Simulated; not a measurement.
Reaction (ligand exchange at the Si–N bond): `CS[Si]N` + HCl → `CS[Si]Cl` + NH₃

Gas-phase electronic energies from the program, PBE0-D4/def2-TZVP geometries. CCSD(T)/CBS is the MP2 limit (def2-TZVPP, def2-QZVPP) plus CCSD(T) − MP2 in def2-TZVPP, frozen cores. This one scheme is used for every species. DFT in def2-TZVPP. B3LYP here is the variant with VWN-RPA as its local correlation; programs differ in this. Each species was taken in one conformer, which may not be the lowest.

Task: Is it downhill or uphill in electronic energy at CCSD(T)/CBS, and by how much? (Estimate.)

Result: the program gave: Downhill: ΔE = -6.2 kcal/mol.

Task: What do these levels give: ωB97M-V, PBE-QIDH, BLYP, B3LYP, r2SCANh, MP2/def2-TZVPP? (Estimate.)

Result: The calculation gave: ωB97M-V -6.2, PBE-QIDH -5.9, BLYP -7.7, B3LYP -6.7, r2SCANh -6.6, MP2/def2-TZVPP -5.7 kcal/mol.

Largest T1 diagnostic among the species: 0.014.

Leaving LDA and LC-ωPBE aside and taking each functional with its dispersion term where it has one, the values, not all of them listed here, spread over 2.9 kcal/mol, from PBE-D4 to CAM-B3LYP-D4. LDA lies +1.8 kcal/mol from PBE without D4. In def2-TZVPP, CCSD(T) changes the Hartree–Fock value by −0.7 kcal/mol (the triples alone add −0.6 kcal/mol) and MP2 changes it by −1.1 kcal/mol. From PBE to PBE0 (25 % exact exchange), in def2-TZVPP and without D4, ΔE moves by +1.1 kcal/mol.

Wall times of runs on species here (2 to 9 atoms): PBE0-D4/def2-TZVPP single point (4 runs), 0.2 to 2.7 s each; B3LYP-D4/def2-TZVPP single point (4 runs), 0.25 to 4.1 s each; wB97M-V/def2-TZVPP single point (4 runs), 0.8 to 9 s each; PBE0-D4/def2-TZVP vibrational analysis (4 runs), 1.5 s to 1.7 min each. They ran on 2 to 4 threads of AMD EPYC 7R13 or Arm Neoverse V1 (where recorded). Some hosts were shared, and the program was a development build.
